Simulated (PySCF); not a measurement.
## Ionisation energy of Rn(80+) by level of theory

Rn(80+) [He] 2s2 2p2 (3P) → Rn(81+) [He] 2s2 2p1 (2P), as a difference of total energies. Calculation: PySCF 2.14, in an even-tempered Gaussian basis (17 s from 65 bohr⁻², ratio 2.2; 10 p from 84 bohr⁻², ratio 2.2; 5 d from 310 bohr⁻², ratio 2.4; 5 f from 460 bohr⁻², ratio 2.4; 4 g from 700 bohr⁻², ratio 2.4); the non-relativistic Hamiltonian (point nucleus). Correlated levels: nothing frozen; virtual orbitals above 40 to 60 times the deepest correlated orbital energy dropped. The calculations carry no spin-orbit coupling.

```tsv
method	ionisation energy (eV)
UHF	23023.4
LDA	23013.3
PBE	23019.7
PBE0	23020.9
r2SCAN	23026.5
BP86	23022.3
BLYP	23022.0
MP2 (all electrons)	23020.1
SCS-MP2 (all electrons)	23019.0
```

Q: How much does correlation contribute at MP2 (all electrons)?

A: 23020.1 − (23023.4) = -3.3 eV, measured against UHF.

Spin-orbit coupling is strong in these open shells (close to jj coupling). The scalar numbers leave it out and a first-order estimate fails, so it can dominate the gap to the real levels.

The gap to the reference is mostly relativistic.

For comparison: 26310 ± 150 eV (theoretical estimate listed by NIST; NIST Atomic Spectra Database, ionization energies).
